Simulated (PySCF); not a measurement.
Cl3Sc, charge +1, doublet, geometry from GFN2-xTB (such geometries of metal compounds can be far from the true shape) (the multiplicity is a formal guess); B3LYP/6-31G, IEF-PCM(water) in PySCF.

This input is right and runs as meant.

The PySCF input:
```python
from pyscf import gto, scf, dft, solvent

mol = gto.M(
    atom='''
Sc   -0.59285469    0.10621001    0.13354558
Cl    1.58804288   -0.27680365   -0.36995749
Cl   -0.03563523   -1.25110841    2.00794013
Cl   -0.82005774    1.39671146   -1.80295071
''',
    basis='6-31g',
    charge=1,
    spin=1,
    verbose=3,
)

mf = dft.UKS(mol)
mf.xc = 'b3lyp'
mf = mf.PCM()
mf.with_solvent.method = 'IEF-PCM'
mf.with_solvent.eps = 78.3553
mf.kernel()
```

It converges to -2141.17438 Eh.

Edit:
```diff
 mf = mf.PCM()
-mf.with_solvent.method = 'IEF-PCM'
+mf.with_solvent.method = 'IEFPCM-SMD'
 mf.with_solvent.eps = 78.3553
```

Task: What happens when this is run?

Result: The model's name is misspelt. The run stops with an error: `RuntimeError: Unknown implicit solvent model: IEFPCM-SMD`.

Edit:
```diff
 mf.with_solvent.method = 'IEF-PCM'
-mf.with_solvent.eps = 78.3553
+mf.with_solvent.eps = 1.78
 mf.kernel()
```

Task: Predict the outcome of the edited job.

Result: The optical dielectric constant of water was typed for the static one. The run ends without an error, but with the wrong result: -2141.10372 Eh against -2141.17438 Eh for the correct input (44.34 kcal/mol).
